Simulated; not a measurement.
Reactions of `BCCBO`.

Gas-phase electronic energies from the program, PBE0-D4/def2-TZVP geometries. CCSD(T)/CBS is the MP2 limit (def2-TZVPP, def2-QZVPP) plus CCSD(T) − MP2 in def2-TZVPP, frozen cores. This one scheme is used for every species. Functionals use def2-TZVPP. def2 core potentials past Kr. For Sn outer-core shells are correlated without core-valence functions, which leaves a few kJ/mol of doubt a bond. One conformer a species, not always the lowest.

```csv
reaction,CCSD(T)/CBS(def2) (eV)
`BCCBO` + `CC#C[SiH3]` → `CC#CBO` + `BCC[SiH3]`,?
`BCCBO` + `CCCO` → `BOCCC` + `CCBO`,-1.61
`BCCBO` + `NC[SiH3]` → `B[SiH2]CN` + `CCBO`,0.23
`BCCBO` → `BBCOC`,2.93
`BCCBO` + `[Cl][SnH2][Cl]` → `B[CH2][SnH]([Cl])[Cl]` + `CBO`,?
`BCCBO` → `BCB(C)O`,?
`BCCBO` + HCl → `OBCCCl` + BH₃,0.55
`BCCBO` + H₂O → `OBCO` + `BC`,0.44
`BCCBO` + `CN[SiH3]` → `BN(C)[SiH3]` + `CCBO`,-1.58
`BCCBO` → `BC(B)(C)O`,2.29
```

**Question.** Fill in the missing values. (Estimate.)

**Answer.** The program gave: `BCCBO` + `CC#C[SiH3]` → `CC#CBO` + `BCC[SiH3]`: -0.06 eV; `BCCBO` + `[Cl][SnH2][Cl]` → `B[CH2][SnH]([Cl])[Cl]` + `CBO`: -0.92 eV; `BCCBO` → `BCB(C)O`: -0.83 eV.

Largest T1 diagnostic: 0.014, for `CC#CBO`.

Wall times of runs on species here (2 to 14 atoms): PBE0-D4/def2-TZVPP single point (23 runs), 0.2 to 5.5 s each; PBE0-D4/def2-TZVP vibrational analysis (18 runs), 0.8 s to 4.1 min each. They ran on 2 to 4 threads of various AMD EPYC and Arm Neoverse processors (where recorded). Some hosts were shared with other jobs. The program was a development build.
